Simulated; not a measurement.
Species: La16+. Configuration: [Ar] 3d10 4s2 4p5 4d5 5p1 (not the ground configuration). Calculated with a radial shooting solver on a logarithmic mesh with Libxc functionals: Dirac Kohn-Sham, BLYP, spin-unpolarised, spherical densities, finite nucleus; open shells fill j = l - 1/2 first; Fermi nuclear charge, rms radius 4.855 fm.

Spin-orbit splittings of the eigenvalues, e(l+1/2) - e(l-1/2), with zeta = 2 splitting/(2l+1) and mean radii in bohr:

shell  occ.  splitting (eV)  zeta (eV)  <r> j=l-1/2  <r> j=l+1/2
2p        6           413.7      275.8      0.08985      0.09595
3p        6           81.41      54.27       0.2734       0.2852
3d       10           17.52      7.009       0.2558       0.2595
4p        5           19.89      13.26       0.6360       0.6573
4d        5           3.863      1.545       0.6794       0.6858
5p        1           6.613      4.408        1.229        1.260

Run time: the calculation behind this needed 0.08 s (wall time) on one thread (processor not recorded).
